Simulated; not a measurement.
CH3FSZn can be A, `C[S][Zn][F]`, or B, `[F][Zn][CH2]S`.

Gas-phase electronic energies from the program, PBE0-D4/def2-TZVP geometries. CBS: MP2 limit from def2 TZ/QZ plus the TZ coupled-cluster correction, frozen cores. Functionals use def2-TZVPP. B3LYP here is the variant with VWN-RPA as its local correlation; programs differ in this. Scalar relativity is left out up to krypton. One conformer a species, not always the lowest.

Q: Which is lower in electronic energy at CCSD(T)/CBS, and by how much? (Best estimate.)

A: The calculation gave: A, by 22.6 kcal/mol.

Q: Give E(B) − E(A) in kcal/mol with CCSD/def2-TZVPP, r2SCAN-D4, LDA (SPW92), HF/def2-TZVPP, B3LYP-D4, ωB97M-V, B3LYP. (Best estimate.)

A: The calculation gave: CCSD/def2-TZVPP 21.5, r2SCAN-D4 22.1, LDA (SPW92) 19.5, HF/def2-TZVPP 26.4, B3LYP-D4 21.9, ωB97M-V 21.7, B3LYP 22.0. None reverses the order clearly.

Q: Does the order hold for the free energy at 298.15 K (harmonic terms from PBE0-D4)? (Best estimate.)

A: the program gave: Yes: G(B) − G(A) = +20.9 kcal/mol, for one conformer each.

Largest T1 diagnostic: 0.016.

At CCSD(T), def2-SVP lies −1.3 kcal/mol from the extrapolated value and def2-TZVPP −1.6 kcal/mol. From r2SCAN to r2SCAN0 (25 % exact exchange), in def2-TZVPP and without D4, E(B) − E(A) moves by +0.9 kcal/mol.

Wall times of runs on species here (7 atoms): PBE0-D4/def2-TZVPP single point (2 runs), 2.2 to 2.7 s each; PBE0-D4/def2-TZVP vibrational analysis (2 runs), 71 to 78 s each. They ran on 4 threads of Arm Neoverse V2 (where recorded). Some hosts were shared, so the times are rough. The program was a development build.
